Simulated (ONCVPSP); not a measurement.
## Scattering properties, ONCV potential for Ba (Z = 56)

Ba (Z = 56), optimised norm-conserving Vanderbilt (ONCV), made with ONCVPSP 4.0.1 (PW91, fully relativistic). Core [Kr] 4d10, reference 5s2 5p6 6s2. Waves: 5s+6s: rc 2.80 bohr, ncon 4, nbas 8, qcut 4 1/bohr, 2 projectors; 5p: rc 2.65 bohr, ncon 4, nbas 7, qcut 6.1 1/bohr, 2 projectors, debl 0.4 Ha; d scattering state at 0.03 Ha: rc 2.50 bohr, ncon 4, nbas 8, qcut 4.2 1/bohr, 2 projectors, debl 3.6 Ha. Local part: polynomial inside 2.35 bohr (lpopt 5, dvloc0 4 Ha). Core correction: Teter function fitted to the true core (icmod 2), fcfact 0.7.

Open shells are filled in proportion to 2j + 1.

In the p channel the program set the typed energies aside and used -0.666, 0.250 Ha (j = l + 1/2; the other j can differ). In the d channel the program set the typed energies aside and used 0.050, 3.650 Ha (j = l + 1/2; the other j can differ).

The phase is arctan(r·R′/R) of the radial function R(r), unwrapped; energies in Ha, scanned from -3 to 5 Ha. A pole is an energy at which the radial function vanishes at the test radius. The pseudo phase is shifted by a multiple of π to meet the all-electron one at the reference energy, and phase errors are pseudo minus all-electron; the curves can meet again beyond the range given. Levels narrower than the energy grid can be missing from the lists of poles.

Task: For each channel, where are the poles, and over which energies does the pseudopotential scatter like the atom?

Result:

```
channel  radius (bohr)  reference energy (Ha)  poles, all-electron  poles, pseudo  unbroken range about the reference energy with phases within 0.05 rad  phase error 1 Ha above the reference energy (rad)
      s           2.84                  -0.12          -1.13, 2.05    -1.13, 1.99                                                              below 2.9                                             -0.003
   p3/2           2.69                  -0.67          -0.34, 3.32    -0.34, 3.30                                                              below 4.9                                             +0.000
   p1/2           2.69                  -0.74          -0.46, 3.12    -0.46, 3.12                                                              below 4.9                                             +0.000
   d5/2           2.53                   0.05                 0.97           0.97                                                        the whole range                                             -0.001
   d3/2           2.53                   0.05                 0.94           0.94                                                        the whole range                                             -0.001
```

Phases in the s channel:

```json
{"E (Ha)": "-2.98", "all-electron": "1.374", "pseudo": "1.374"}
{"E (Ha)": "-2.76", "all-electron": "1.360", "pseudo": "1.360"}
{"E (Ha)": "-2.54", "all-electron": "1.343", "pseudo": "1.343"}
{"E (Ha)": "-2.32", "all-electron": "1.321", "pseudo": "1.321"}
{"E (Ha)": "-2.10", "all-electron": "1.289", "pseudo": "1.289"}
{"E (Ha)": "-1.88", "all-electron": "1.237", "pseudo": "1.237"}
{"E (Ha)": "-1.66", "all-electron": "1.125", "pseudo": "1.125"}
{"E (Ha)": "-1.44", "all-electron": "0.570", "pseudo": "0.570"}
{"E (Ha)": "-1.22", "all-electron": "-1.409", "pseudo": "-1.409"}
{"E (Ha)": "-1.00", "all-electron": "-1.683", "pseudo": "-1.684"}
{"E (Ha)": "-0.78", "all-electron": "-1.795", "pseudo": "-1.795"}
{"E (Ha)": "-0.56", "all-electron": "-1.893", "pseudo": "-1.893"}
{"E (Ha)": "-0.34", "all-electron": "-2.023", "pseudo": "-2.023"}
{"E (Ha)": "-0.12", "all-electron": "-2.253", "pseudo": "-2.253"}
{"E (Ha)": "0.10", "all-electron": "-2.760", "pseudo": "-2.761"}
{"E (Ha)": "0.32", "all-electron": "-3.605", "pseudo": "-3.607"}
{"E (Ha)": "0.54", "all-electron": "-4.135", "pseudo": "-4.137"}
{"E (Ha)": "0.76", "all-electron": "-4.368", "pseudo": "-4.370"}
{"E (Ha)": "0.98", "all-electron": "-4.489", "pseudo": "-4.492"}
{"E (Ha)": "1.20", "all-electron": "-4.564", "pseudo": "-4.567"}
{"E (Ha)": "1.42", "all-electron": "-4.616", "pseudo": "-4.620"}
{"E (Ha)": "1.64", "all-electron": "-4.655", "pseudo": "-4.660"}
{"E (Ha)": "1.86", "all-electron": "-4.687", "pseudo": "-4.694"}
{"E (Ha)": "2.08", "all-electron": "-4.716", "pseudo": "-4.725"}
{"E (Ha)": "2.30", "all-electron": "-4.742", "pseudo": "-4.756"}
{"E (Ha)": "2.52", "all-electron": "-4.770", "pseudo": "-4.790"}
{"E (Ha)": "2.74", "all-electron": "-4.800", "pseudo": "-4.831"}
{"E (Ha)": "2.96", "all-electron": "-4.835", "pseudo": "-4.891"}
{"E (Ha)": "3.18", "all-electron": "-4.882", "pseudo": "-4.998"}
{"E (Ha)": "3.40", "all-electron": "-4.952", "pseudo": "-5.269"}
{"E (Ha)": "3.62", "all-electron": "-5.078", "pseudo": "-6.368"}
{"E (Ha)": "3.84", "all-electron": "-5.374", "pseudo": "-7.352"}
{"E (Ha)": "4.06", "all-electron": "-6.265", "pseudo": "-7.594"}
{"E (Ha)": "4.28", "all-electron": "-7.178", "pseudo": "-7.691"}
{"E (Ha)": "4.50", "all-electron": "-7.482", "pseudo": "-7.746"}
{"E (Ha)": "4.72", "all-electron": "-7.608", "pseudo": "-7.783"}
{"E (Ha)": "4.94", "all-electron": "-7.676", "pseudo": "-7.811"}
```

Run time: the ONCVPSP run behind this took 9 s on one thread (processor not recorded).
